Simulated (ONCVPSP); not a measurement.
# PBE ONCV dataset for lanthanum (La), scalar-relativistic all-electron reference.

```json
{"Element": "La", "Generator": "ONCVPSP 4.0.1", "Type": "optimised norm-conserving Vanderbilt (ONCV)", "Functional": "PBE", "Relativity": "scalar-relativistic", "Frozen core": "[Xe]", "Valence charge": "3", "Reference configuration": "5d1.5 6s1.5", "Partial waves": "6s: rc 2.95 bohr, ncon 4, nbas 7, qcut 2.2 1/bohr, 2 projectors, debl 1.7 Ha; p scattering state at 0.26 Ha: rc 2.85 bohr, ncon 4, nbas 7, qcut 2.4 1/bohr, 2 projectors, debl 0.5 Ha; 5d: rc 3.45 bohr, ncon 5, nbas 10, qcut 3.8 1/bohr, 3 projectors, debl 1.9 Ha; f scattering state at 0.18 Ha: rc 3.35 bohr, ncon 4, nbas 8, qcut 3.4 1/bohr, 3 projectors, debl 3 Ha", "Local potential": "polynomial inside 2.70 bohr (lpopt 2, dvloc0 1 Ha)", "Core correction": "Teter function, fcfact 1.5, rcfact 1.05"}
```

All-electron outer shells of the reference configuration (PBE, scalar-relativistic, ld1.x):

| shell | level (eV) | outermost node (bohr) | outermost maximum (bohr) |
| --- | --- | --- | --- |
| 6s | -3.39 | 1.87 | 3.88 |
| 5d | -2.59 | 0.95 | 2.24 |

(1) Does this generation succeed?

Results:

(1) No. ONCVPSP 4.0.1 stopped with "optimize: ERROR ps0norm > uunorm, code will stop": the continuity conditions at rc already need more norm inside rc than the all-electron wave has, so norm conservation cannot be met. It happened in the s channel.

Timing: the ONCVPSP run behind this lasted 0.41 s of wall time on one thread (processor not recorded).
